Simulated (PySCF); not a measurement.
Job file and geometry (Å, from GFN2-xTB) of an NMR shielding run on `InChI=1S/C4H5BrGeO/c1-2-4-3-7-6(4)5/h1,4,6H,3H2/t4-,6-/m1/s1`, GIAO PBE0/pcSseg-1 NMR shielding, non-relativistic, gas phase in PySCF 2.14.0, density-fitted response routines; density fitting, a coarse starting grid and PySCF grid level 2 are the driver's defaults:

```
$ OMP_NUM_THREADS=1 python probes_run.py task.json out

{"job": {"kind": "nmr", "xc": "PBE0", "basis": "pcSseg-1"}, "charge": 0, "multiplicity": 1}
C      2.469033    -0.081331    -1.126868
C      1.546624    -0.018485    -0.362866
C      0.405993     0.040029     0.491580
C     -0.549007    -1.164987     0.431062
O     -1.827949    -0.589675     0.178946
Ge    -1.241348     1.100513    -0.116025
Br    -2.339194     2.542676     1.291938
H      3.298349    -0.138951    -1.766869
H      0.680650     0.307150     1.515621
H     -0.584083    -1.725952     1.367069
H     -0.283765    -1.845659    -0.382245
H     -1.574104     1.573986    -1.547370
```

Q: What does the program print?

A: 
```
coarse grid: 53008 points
cycle   1  E = -4880.2419547164  dE = -8.346e-01  |g| = 1.358e+00  |ddm| = 3.675e+00
cycle   2  E = -4879.7645038182  dE =  4.775e-01  |g| = 1.963e+00  |ddm| = 2.653e+00
cycle   3  E = -4880.3873936315  dE = -6.229e-01  |g| = 4.752e-01  |ddm| = 2.217e+00
cycle   4  E = -4880.4268074392  dE = -3.941e-02  |g| = 1.388e-01  |ddm| = 4.653e-01
cycle   5  E = -4880.4292660494  dE = -2.459e-03  |g| = 5.548e-02  |ddm| = 1.618e-01
cycle   6  E = -4880.4297427926  dE = -4.767e-04  |g| = 2.588e-02  |ddm| = 5.739e-02
cycle   7  E = -4880.4299045430  dE = -1.618e-04  |g| = 5.292e-03  |ddm| = 2.190e-02
cycle   8  E = -4880.4299103499  dE = -5.807e-06  |g| = 1.289e-03  |ddm| = 5.413e-03
final grid: 109016 points
cycle   9  E = -4880.4299043114  dE =  1.491e-07  |g| = 1.691e-03  |ddm| = 3.884e-03
cycle  10  E = -4880.4299038261  dE =  4.853e-07  |g| = 2.292e-03  |ddm| = 3.745e-03
cycle  11  E = -4880.4299049435  dE = -1.117e-06  |g| = 3.453e-04  |ddm| = 2.089e-03
cycle  12  E = -4880.4299049690  dE = -2.555e-08  |g| = 5.776e-05  |ddm| = 2.800e-04
cycle  13  E = -4880.4299049697  dE = -6.794e-10  |g| = 1.198e-05  |ddm| = 5.643e-05
converged SCF energy = -4880.4299049697

GIAO shielding tensors (ppm)
atom      isotropic    diamagn.    paramagn.     s11        s22        s33       span
  0 C      101.288     257.290    -156.001     40.164     44.186    219.515    179.351
  1 C      102.849     256.417    -153.568      0.949      6.350    301.247    300.298
  2 C      132.000     249.200    -117.200     78.604    146.463    170.932     92.327
  3 C      109.842     244.700    -134.858     82.110     96.353    151.062     68.952
  4 O      207.183     400.762    -193.578    109.131    189.179    323.240    214.108
  5 Ge    1202.969    2754.522   -1551.553   1090.565   1239.872   1278.471    187.906
  6 Br    2374.382    3123.550    -749.169   1997.407   2345.538   2780.201    782.794
  7 H       29.350      33.734      -4.384     24.855     24.953     38.241     13.386
  8 H       27.131      28.394      -1.262     23.661     27.687     30.047      6.386
  9 H       26.879      28.650      -1.771     23.162     25.504     31.971      8.810
 10 H       26.994      29.130      -2.136     23.312     26.281     31.389      8.077
 11 H       24.093      25.862      -1.769     16.628     20.608     35.043     18.415
```

Relativistic effects, spin–orbit coupling among them, are left out; they matter for Br, Ge and for the light atoms bonded to it.

Size and cost of the density-fitted run: 192 basis functions, 57 s wall time on 1 thread of an Arm Neoverse V1, shared host; peak memory 0.99 GiB.
